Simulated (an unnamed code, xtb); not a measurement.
One start, two levels: [W(O)F3]+ (intended: SMILES [O]=[W+]([F])([F])[F]), bond W1-O2 stretched by 1.4 A.

```xyz
5

W      0.1077    -0.0102     0.1570
O     -1.6226     0.1157    -2.3779
F      1.3416     1.2792     0.2403
F      1.0177    -1.5373     0.3213
F     -0.8445     0.1524     1.6592
```
Charge +1, spin multiplicity 1.

With GFN2-xTB (xtb) the first stationary point (minimum) lies 162.4 kcal/mol below the start; the intended bonds are there; point group C3v.

### Question
What does B3LYP (VWN5)/def2-TZVP with def2 ECPs, restricted (unnamed code) give from the same start?

### Answer
The same connectivity: the first stationary point (minimum) lies 230.2 kcal/mol below the start; the intended bonds are there; point group C3v.
Bonds (Å): W1–O2 1.663, W1–F3 1.802, W1–F4 1.802, W1–F5 1.802; angles (°): O2–W1–F3 106.4, O2–W1–F4 106.4, O2–W1–F5 106.4, F3–W1–F4 112.4, F3–W1–F5 112.4, F4–W1–F5 112.4. Spin–orbit coupling is left out, which matters for heavy atoms. Bonds are judged by distance (1.2 times the sum of covalent radii, 1.32 for bridging hydrogen, 1.5 where pieces are held stiffly; atoms across a flat four-ring of two O, N, S or halogen bridges, and doubly bridged s-block atoms, are not joined).
